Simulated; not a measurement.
**Relative stability**

Two relaxed structures of C2H5BN (charge -1), singlet (PBE0-D4/def2-TZVPD; forces vanish, vibrations not checked).

A:

```
9
angstrom
B -0.9126 1.5931 0.1345
N -0.7267 0.3266 -0.3707
C 0.3391 -0.3971 0.0483
C 0.6694 -1.6494 -0.3421
H -1.8584 2.2854 -0.2120
H -0.1388 2.0932 0.9589
H 1.0174 0.0757 0.7873
H 0.0601 -2.1869 -1.0632
H 1.5506 -2.1405 0.0590
```

B:

B1  (0.429, -0.372, 0.128)
N2  (-0.751, 0.421, -0.340)
C3  (-0.949, 1.585, 0.103)
C4  (0.685, -1.712, -0.362)
H5  (-1.811, 2.185, -0.228)
H6  (-0.283, 2.075, 0.842)
H7  (1.154, 0.196, 0.949)
H8  (0.035, -2.203, -1.090)
H9  (1.532, -2.321, -0.047)
(Å)

Computed with an electronic-structure code (basis: def2-TZVPPD); correlated methods freeze the cores. B3LYP uses VWN-RPA correlation.

Q: Which structure is lower at CCSD(T), and by how much? (To be estimated.)

A: The calculation gives: A, by 0.410 eV (electronic energy, against the other). By their contacts, A is C₂H₅BN ([BH2][N][CH][CH2]), total charge -1 and B is C₂H₅BN ([CH2][BH][N][CH2]), total charge -1.

All methods give the same order:

| method | E(B) − E(A) (eV) |
| --- | --- |
| PBE-D4 | 0.448 |
| r2SCAN-D4 | 0.474 |
| PBE0-D4 | 0.496 |
| B3LYP-D4 | 0.476 |
| wB97M-V | 0.478 |
| HF | 0.536 |
| MP2 | 0.483 |
| CCSD | 0.420 |
| CCSD(T) | 0.410 |

T1 diagnostic: at most 0.017. The restricted Hartree–Fock reference is unstable towards an unrestricted one at one or more of these structures.

Labels in which every atom is bracketed show which atoms are joined, not bond orders.

For scale, one of the runs: CCSD(T)/def2-TZVPPD, 233 basis functions, launched by `dft run in.yaml --threads 2 --pin off --events-out ev --progress --plain --max-ram 4352MiB`. The run took 5.6 min on 2 CPU threads of an Intel Xeon Platinum 8259CL (shared host), with 1.8 GiB of host memory at its peak.
